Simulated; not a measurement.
Reactions of `CC(F)[SiH](F)Cl`.

Computed with an electronic-structure code on PBE0-D4/def2-TZVP structures; ΔE is electronic, products minus reactants. CCSD(T)/CBS is the MP2 limit (def2-TZVPP, def2-QZVPP) plus CCSD(T) − MP2 in def2-TZVPP, frozen cores. This one scheme is used for every species. Functionals use def2-TZVPP. B3LYP here is the variant with VWN-RPA as its local correlation; programs differ in this. def2 core potentials past Kr. For Ge, W outer-core shells are correlated without core-valence functions, which leaves a few kJ/mol of doubt a bond. Scalar relativity is left out up to krypton. Each species was taken in one conformer, which may not be the lowest.

```csv
reaction,B2PLYP (kJ/mol),ωB97M-V (kJ/mol),B3LYP-D4 (kJ/mol),CCSD/CBS(def2) (kJ/mol)
`C[C@H](F)[Si@H](F)Cl` + `[SiH3][NH][GeH3]` → `C[N]([SiH3])[GeH3]` + `FC[SiH](F)Cl`,54,55,51,54
`C[C@H](F)[Si@H](F)Cl` + `[SH][GeH3]` → `F[SiH](Cl)[S][GeH3]` + `CCF`,-88,-88,-88,-91
`C[C@H](F)[Si@H](F)Cl` + `OC(F)F` → `CC(F)OC(F)F` + `F[SiH2]Cl`,24,26,28,26
`C[C@H](F)[Si@H](F)Cl` + `[NH]=[W](=[NH])([OH])[OH]` → `C[O][W](=[NH])(=[NH])[OH]` + `FC[SiH](F)Cl`,57,64,55,63
`C[C@H](F)[Si@H](F)Cl` + H₂ → `F[SiH2]Cl` + `CCF`,-45,-34,-35,-43
```

Give the CCSD(T)/CBS values in the same order. (Estimate.)

The program gave: 54, -92, 27, 63, -37 kJ/mol.

Largest T1 diagnostic: 0.020, for `[NH]=[W](=[NH])([OH])[OH]`.

Wall-clock times of runs on species here (2 to 13 atoms): PBE0-D4/def2-TZVPP single point (13 runs), 0.05 to 20 s each on 2 to 4 threads, plus one NVIDIA H100 GPU for one of the runs; PBE0-D4/def2-TZVP vibrational analysis (10 runs), 0.15 s to 9.5 min each on 2 to 4 threads. They ran on various AMD EPYC and Arm Neoverse processors (where recorded). Some hosts and some GPUs were shared, so the times are rough. The program was a development build.
